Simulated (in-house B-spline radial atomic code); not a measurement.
Whole-atom quantities along the 62-electron series, configuration [Kr] 4d10 4f14 5s2. Breit and QED terms are first order and not part of the total energy; the density at the nucleus is averaged over the nuclear charge. Computed with an all-electron radial atomic-structure program (B-spline basis): Dirac-Hartree-Fock, average of the configuration, finite nuclei.

For ions that NIST doesn't list, the configuration is carried over from the isoelectronic series.

| ion | Z | E/Z² (Eh) | Σ<r²> (bohr²) | n(0)/Z³ (bohr⁻³) | Lamb diamagnetic shielding (ppm) | repulsion over attraction | Breit energy (eV) | self-energy (eV) | vacuum polarisation (eV) | Dirac less non-relativistic energy (Eh) |
| --- | --- | --- | --- | --- | --- | --- | --- | --- | --- | --- |
| Cf36+ | 98 | -3.377 | 4.5079 | 9.4348 | 14921.7 | 0.10507 | 1242.41 | 1220.09 | -317.95 | -3229.78 |
| Es37+ | 99 | -3.3957 | 4.3567 | 9.9473 | 15195.5 | 0.10375 | 1289.82 | 1278.05 | -338.83 | -3394.77 |
| Fm38+ | 100 | ? | ? | ? | ? | ? | ? | ? | ? | ? |
| Md39+ | 101 | -3.4334 | 4.0758 | 11.042 | 15760.3 | 0.10114 | 1389.21 | 1402.12 | -384.83 | -3747.15 |
| No40+ | 102 | -3.4525 | 3.9451 | 11.664 | 16052.4 | 0.099837 | 1441.33 | 1468.61 | -410.32 | -3935.5 |
| Lr41+ | 103 | -3.4717 | 3.8204 | 12.266 | 16350.4 | 0.098546 | 1495.06 | 1538.3 | -437.31 | -4131.84 |
| Rf42+ | 104 | ? | ? | ? | ? | ? | ? | ? | ? | ? |
| Db43+ | 105 | -3.5108 | 3.5872 | 13.729 | 16969.8 | 0.095963 | 1607.95 | 1688.54 | -497.72 | -4552.55 |
| Sg44+ | 106 | ? | ? | ? | ? | ? | ? | ? | ? | ? |
| Bh45+ | 107 | -3.5509 | 3.3737 | 15.409 | 17621.2 | 0.093392 | 1728.38 | 1855.24 | -567.12 | -5012.25 |
| Hs46+ | 108 | -3.5713 | 3.2737 | 16.372 | 17960.6 | 0.092107 | 1791.65 | 1944.45 | -605.82 | -5258.15 |

Fill in the row of Fm38+.

E/Z² (Eh): -3.4144; Σ<r²> (bohr²): 4.2129; n(0)/Z³ (bohr⁻³): 10.46; Lamb diamagnetic shielding (ppm): 15474.7; repulsion over attraction: 0.10244; Breit energy (eV): 1338.72; self-energy (eV): 1338.66; vacuum polarisation (eV): -361; Dirac less non-relativistic energy (Eh): -3566.94.

Fill in the row of Rf42+.

E/Z² (Eh): -3.4912; Σ<r²> (bohr²): 3.7012; n(0)/Z³ (bohr⁻³): 12.972; Lamb diamagnetic shielding (ppm): 16656.3; repulsion over attraction: 0.097253; Breit energy (eV): 1550.6; self-energy (eV): 1611.52; vacuum polarisation (eV): -466.48; Dirac less non-relativistic energy (Eh): -4337.54.

Fill in the row of Sg44+.

E/Z² (Eh): -3.5307; Σ<r²> (bohr²): 3.4781; n(0)/Z³ (bohr⁻³): 14.539; Lamb diamagnetic shielding (ppm): 17291.3; repulsion over attraction: 0.094676; Breit energy (eV): 1667.18; self-energy (eV): 1769.66; vacuum polarisation (eV): -531.21; Dirac less non-relativistic energy (Eh): -4777.3.

With what power of Z does the column «Breit energy (eV)» change over this range?

A fit of the logarithm of its size against log Z from Z = 98 to 108 has slope 3.77.

Cost: 22 timed runs behind this took 0.06 to 1.5 s of wall time each (median 0.41 s), on one thread (processor not recorded).
